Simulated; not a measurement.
All-electron atom: the neptunium ion Np+ in [Rn] 5f4 6d1.5 7s0.5 (fractional occupations, a model configuration). All-electron calculation, scalar-relativistic Kohn-Sham, r2SCAN, spin-polarised, spherical densities, finite nucleus; open shells are filled with parallel spins first (spin-orbit coupling, left out, can overturn this in heavy ions); meta-GGA in the generalised Kohn-Sham scheme; Fermi nuclear charge, rms radius 5.7436 fm. Program: a radial shooting solver on a logarithmic mesh with Libxc functionals.

Local quantities along the radius. ELF = 1/(1 + alpha^2) is the electron localisation function; alpha = (tau - tau_W)/tau_unif compares the Pauli kinetic energy density with that of the uniform gas (summed over spins); s = |grad rho|/(2 (3 pi^2)^(1/3) rho^(4/3)) is the reduced gradient. tau is taken from the large components.

r (bohr)     ELF    alpha       s
0.0005377  1.000  0.01678   1.303
0.0007404  1.000  0.01853   1.089
0.001012   1.000  0.02101  0.9303
0.001393   0.999  0.02485  0.8101
0.001903   0.999  0.03073  0.7284
0.002621   0.998  0.04077  0.6764
0.003609   0.997  0.05890  0.6537
0.004931   0.991  0.09370  0.6587
0.00679    0.971   0.1723  0.6901
0.009351   0.883   0.3647  0.7357
0.01277    0.609   0.8007  0.7366
0.01759    0.348    1.368  0.5670
0.02403    0.425    1.163  0.3258
0.0331     0.687   0.6745  0.2983
0.04558    0.719   0.6247  0.4199
0.06227    0.440    1.129  0.4577
0.08575    0.417    1.181  0.2260
0.1181     0.698   0.6583  0.2817
0.1613     0.500   0.9999  0.4606
0.2222     0.372    1.299  0.1841
0.3035     0.712   0.6360  0.2703
0.418      0.491    1.018  0.5450
0.5756     0.390    1.252  0.3265
0.7864     0.645   0.7423  0.4266
1.083      0.397    1.234  0.5665
1.48       0.512   0.9762  0.5175
2.038      0.553   0.8986  0.8077
2.806      0.279    1.607   1.262
3.833      0.189    2.074   1.708
5.279      0.102    2.964   3.273
7.27       0.010    9.956   9.350
9.932      0.000    89.11   38.34

On this mesh the ELF has minima near r = 0.021, 0.073, 0.19, 0.49, 1.1 bohr, which separate the shells, and maxima near 0.039 (0.74), 0.12 (0.70), 0.30 (0.71), 0.79 (0.64), 1.7 (0.59).

The run behind this took 0.41 s of wall time on one thread (processor not recorded).
